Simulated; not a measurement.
Results of a calculation; reference values are marked as such.
Mg IV, 9 electrons, occupied as 1s1.75 2s2 2p5 3s0.25 (fractional occupations, a model configuration). Level of theory: Dirac Kohn-Sham, PBE, spin-unpolarised, spherical densities, finite nucleus; open shells fill j = l - 1/2 first; Fermi nuclear charge, rms radius 3.057 fm (a radial shooting solver on a logarithmic mesh with Libxc functionals).

Normalised radial functions P(r) = r R(r) (large component), r in bohr:

r,1s1/2,3s1/2
0.009513,0.6916,0.0651
0.01353,0.9358,0.0880
0.01923,1.2409,0.1163
0.02735,1.5990,0.1487
0.03889,1.9783,0.1811
0.05529,2.3113,0.2043
0.07862,2.4910,0.2022
0.1118,2.3971,0.1532
0.159,1.9682,0.0387
0.226,1.2948,-0.1367
0.3214,0.6265,-0.3180
0.457,0.1976,-0.3922
0.6498,0.0343,-0.2414
0.9239,0.0026,0.1435
1.314,0.0001,0.5814
1.868,0.0000,0.7733
2.677,0.0000,0.5708
3.807,0.0000,0.2273
5.413,0.0000,0.0399

1s1/2: eigenvalue -1347.8 eV, 0 radial nodes, <r> = 0.130 bohr, 90 % of the charge inside 0.232 bohr. 3s1/2: eigenvalue -33.161 eV, 2 radial nodes at r = 0.173, 0.824 bohr, <r> = 2.09 bohr, 90 % of the charge inside 3.09 bohr.

Cost: the run behind this took 0.04 s of wall time on one thread (processor not recorded).
